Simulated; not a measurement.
Values are calculated unless marked as measured or tabulated.
Task: Am LXVI, 30 electrons, occupied as [Ar] 3d10 4s2. Level of theory: non-relativistic Kohn-Sham, LB94 model potential, spin-polarised, spherical densities, point nucleus; relativity is left out, which matters for an element this heavy (a radial shooting solver on a logarithmic mesh with Libxc functionals). Some entries of the table are withheld. Estimate them.

orbital,occ.,eigenvalue (eV),<1/r> (bohr^-1)
1s,2,-111740.0,(1)
2s,2,-22838.02,22.50
2p,6,-22275.94,(2)
3s,2,(3),(4)
3p,6,-8329.557,9.059
3d,10,(5),(6)
4s,2,-4458.388,4.786

Result: 
(1) 1s <1/r> (bohr^-1): 94.49
(2) 2p <1/r> (bohr^-1): 22.55
(3) 3s eigenvalue (eV): -8596.887
(4) 3s <1/r> (bohr^-1): 9.092
(5) 3d eigenvalue (eV): -7842.274
(6) 3d <1/r> (bohr^-1): 8.994

The run behind this took 0.12 s of wall time on one thread (processor not recorded).
